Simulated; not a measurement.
The structure below was handed to an optimiser as a first guess. C2H6OSi2 (intended: SMILES C1=C[SiH2][SiH2]O1), flat 2D drawing with 0.05 A of noise.

```xyz
11

C      1.6596    -0.9229    -0.0027
C      1.2193     0.7482    -0.0213
Si    -0.4289     0.8383    -0.0263
Si    -1.0343    -0.7574    -0.0398
O      0.2740    -1.7209    -0.0132
H      2.6481    -1.3762     0.0679
H      1.9604     1.4064     0.0339
H     -1.7848     1.3051    -0.0043
H     -0.2033     2.3355     0.0272
H     -1.9519    -1.9249     0.0235
H     -2.3582     0.0688    -0.0448
```
Charge 0, spin multiplicity 1.

Problem. Where does a relaxation with PBE/def2-TZVP, restricted as run take it?

Solution. After 20 energy evaluations the energy has fallen by 1169.7 kJ/mol and it ends as a complex of C2H4OSi2 + H2 (closest contact H8···H10 3.1 Å), SMILES [H][H].c1c[siH][siH]o1. Against the intended bonding: No longer counted as bonds: Si3–H8 (1.43 → 3.70 Å), Si4–H11 (1.56 → 3.25 Å). Newly counted as bonds: H8–H11 (1.36 → 0.75 Å). The end point (C1): minimum of the loosely bound pieces.

Final geometry:
```xyz
11

C      1.8350    -0.9055    -0.0098
C      1.7751     0.4599     0.0892
Si     0.0757     1.1009     0.3218
Si    -0.7863    -0.8733    -0.3445
O      0.7294    -1.6694    -0.0622
H      2.7603    -1.4851    -0.0884
H      2.7068     1.0269     0.0878
H     -3.6117     0.7695     0.2138
H     -0.1523     2.5005    -0.1606
H     -1.7357    -1.6804     0.4919
H     -3.5964     0.7560    -0.5390
```

Another start of this set ends 182.4 kJ/mol lower at this level (the intended structure, SMILES C1=C[SiH2][SiH2]O1; Cs). Distances between the pieces and their soft modes are only loosely converged. Bonds are judged by distance (1.2 times the sum of covalent radii, 1.32 for bridging hydrogen, 1.5 where pieces are held stiffly; atoms across a flat four-ring of two O, N, S or halogen bridges, and doubly bridged s-block atoms, are not joined).

The first relaxation and Hessian took very roughly 9 core-minutes.
